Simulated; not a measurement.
Values are calculated unless marked as measured or tabulated.
Correlation energies from several functionals, in hartree. Species: Xe [Xe]; C5+ 1s1; Li2+ 1s1; Lu2+ [Xe] 4f14 6s1; Lr3+ [Rn] 5f14. Level of theory: non-relativistic Kohn-Sham, exchange-only B88, spin-polarised, spherical densities, point nucleus (a radial shooting solver on a logarithmic mesh with Libxc functionals). Every spin shell is full or empty, so the densities are truly spherical. Functionals are evaluated on that one density, not self-consistently.

| functional | Xe | C5+ | Li2+ | Lu2+ | Lr3+ |
|---|---|---|---|---|---|
| PW92 | -5.1764 | -0.042943 | -0.034153 | -7.1377 | -10.978 |
| VWN5 | -5.1983 | -0.042870 | -0.034089 | -7.1677 | -11.021 |
| PZ | -5.1771 | -0.043197 | -0.034279 | -7.1413 | -10.992 |
| Chachiyo | -5.1091 | -0.042506 | -0.033811 | -7.0573 | -10.870 |
| PBE | -2.9141 | -0.0061869 | -0.0061633 | -4.1383 | -6.6179 |
| PBEsol | -3.2932 | -0.0087154 | -0.0085624 | -4.6454 | -7.3601 |
| LYP | -2.7447 | 0 | 0 | -3.7333 | -5.6293 |
| P86 | -3.3060 | 0.0028492 | 0.0044592 | -4.6593 | -7.3986 |
| OP (B88) | -2.6648 | 0 | 0 | -3.6525 | -5.5626 |
| TPSS | -2.9162 | 0 | 0 | -4.1363 | -6.6143 |
| revTPSS | -2.9518 | 0 | 0 | -4.1722 | -6.6582 |
| SCAN | -2.9051 | 0 | 0 | -4.2001 | -6.6765 |
| Tao-Mo | -2.8158 | 0 | 0 | -4.0409 | -6.5017 |

Timing: 5 timed runs behind this needed 0.08 to 0.43 s of wall time each (median 0.19 s), on one thread (processor not recorded).
